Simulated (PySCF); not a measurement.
A PySCF script (with the pyscf-properties extension) for the NMR shieldings of SMILES C/C=N\[NH][GeH3], C2H8GeN2, on a GFN2-xTB geometry:

```python
import basis_set_exchange as bse
import numpy as np
from pyscf import gto, dft
from pyscf.prop import nmr

atoms = """
C    -2.144815   -0.346378   -0.422856
C    -1.287366    0.852371   -0.128327
N    -0.022275    0.898025   -0.095227
N     0.738788   -0.184912   -0.366285
Ge    2.497184   -0.022735    0.052219
H    -3.195591   -0.090614   -0.329366
H    -1.963752   -0.709397   -1.436541
H    -1.921110   -1.159685    0.271197
H    -1.779799    1.791094    0.079108
H     0.253460   -1.063146   -0.526495
H     2.929157    1.287657   -0.499519
H     2.720848   -0.062439    1.535901
H     3.170883   -1.189355   -0.596528
"""
names = dict.fromkeys(["C", "N", "Ge", "H"], "pcSseg-1")
basis = {el: gto.basis.parse(bse.get_basis(n, elements=[el], fmt="nwchem")) for el, n in names.items()}
mol = gto.M(atom=atoms, basis=basis, charge=0, verbose=0)
mf = dft.RKS(mol, xc="PBE0")
mf.grids.level = 2
mf.grids.alignment = dft.numint.BLKSIZE   # the property module wants whole blocks of grid points
mf.conv_tol = 1e-9
mf.kernel()

calc = nmr.RKS(mf)   # GIAO
C = mf.mo_coeff
Co = C[:, mf.mo_occ > 0]
resp = mf.gen_response(singlet=True, hermi=2)
def vind(x):   # induced exchange potential for any number of trial vectors
    d = np.einsum("pi,xij,qj->xpq", C, 2 * x.reshape(-1, C.shape[1], Co.shape[1]), Co, optimize=True)
    return np.einsum("xpq,pi,qj->xij", resp(d - d.transpose(0, 2, 1)), C, Co, optimize=True).ravel()
mo1, _ = nmr.rhf.solve_mo1(calc, with_cphf=vind)
sigma = calc.kernel(mo1)
for i, s in enumerate(sigma):   # ppm
    print("%2d %-2s %9.2f" % (i, mol.atom_pure_symbol(i), np.trace(s) / 3))
```

**Question.** What does it print?

**Answer.** 
```
 0 C     175.96
 1 C      54.87
 2 N    -121.27
 3 N     153.73
 4 Ge   1477.11
 5 H      29.96
 6 H      30.11
 7 H      30.06
 8 H      25.23
 9 H      27.05
10 H      27.05
11 H      27.00
12 H      27.25
```

These numbers come from an equivalent density-fitted implementation of the same equations, which agrees with the script to about 0.01 ppm for H and up to a few tenths of a ppm for heavy atoms, so last digits may differ.

Relativistic effects, spin–orbit coupling among them, are left out; they matter for Ge and for the light atoms bonded to it.

Size and cost of the density-fitted run: 149 basis functions, 26 s wall time on 1 thread of an Arm Neoverse N1, shared host; peak memory 0.79 GiB.
